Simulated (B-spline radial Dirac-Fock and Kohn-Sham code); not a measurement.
Auger decay of the 3p1/2 hole in Rn⁷⁺

System: radon as Rn⁷⁺, [Xe] 4f14 5d10 6s1.

Input of the calculation (task.json; shells as n, l, electrons):

```json
{"items": [{
  "Z": 86,
  "q": 7,
  "cfg": [[1, 0, 2], [2, 0, 2], [2, 1, 6], [3, 0, 2], [3, 1, 6], [3, 2, 10], [4, 0, 2], [4, 1, 6], [4, 2, 10], [4, 3, 14], [5, 0, 2], [5, 1, 6], [5, 2, 10], [6, 0, 1]],
  "A": 222,
  "rrms": 5.6915,
  "do": ["binding", "quiet", "decay"],
  "holes": ["K", "L1", "L2", "L3", "M1", "M2", "M3", "M4", "M5", "N1", "N2", "N3", "N4", "N5", "N6", "N7"]
}]}
```

Launch: `python xray_run.py task.json out`

The computed values come from a radial B-spline solver: one-electron (LDA, Dirac) transition rates at Dirac-Fock energies. Kinetic energies are configuration averages from the vacuum level; the two-hole energies are estimated from single-hole states.

```
transition  kinetic energy (eV)  width (meV)  share (%)
   M2-M5N1                25.37          124        0.9
   M2-M4N2                41.02          821        6.1
   M2-M5N2                168.4          906        6.7
   M2-M4N3                201.2          683        5.1
   M2-M3N6                247.6          483        3.6
   M2-M3N7                255.5          420        3.1
   M2-M5N3                329.7         75.6        0.6
   M2-M4N4                434.5          287        2.1
   M2-M4N5                463.1          391        2.9
   M2-M4N6                771.3         2530       18.8
   M2-M4N7                776.8         3950       29.3
   M2-M4O1                    –          183        1.4
   M2-M4O2                857.7          146        1.1
   M2-M4O3                892.2          136        1.0
   M2-M5N6                897.4          118        0.9
   M2-M5N7                906.1         75.0        0.6
   M2-M4O5                980.9         71.6        0.5
   M2-M5O2                985.5          125        0.9
   M2-N2N3               2269.0          141        1.0
   M2-N2N4               2505.3          144        1.1
   M2-N2N5               2529.8          227        1.7
   M2-N2N6               2836.7         91.3        0.7
   M2-N2N7               2842.0          152        1.1
   M2-N6N7               3567.9          154        1.1
```

A dash stands for an energy that rests on an unreliable hole state.

Coster-Kronig rates are the weakest part of this model and often come out 1.5 to 2.5 times too large. The listed channels hold 92 % of the non-radiative rate. Summed by principal shells, of 13.5 eV in all: MMN 81.1 %, MNN 9.2 %, MMO 7.3 %, MNO 2.1 %, MMP 0.2 %.
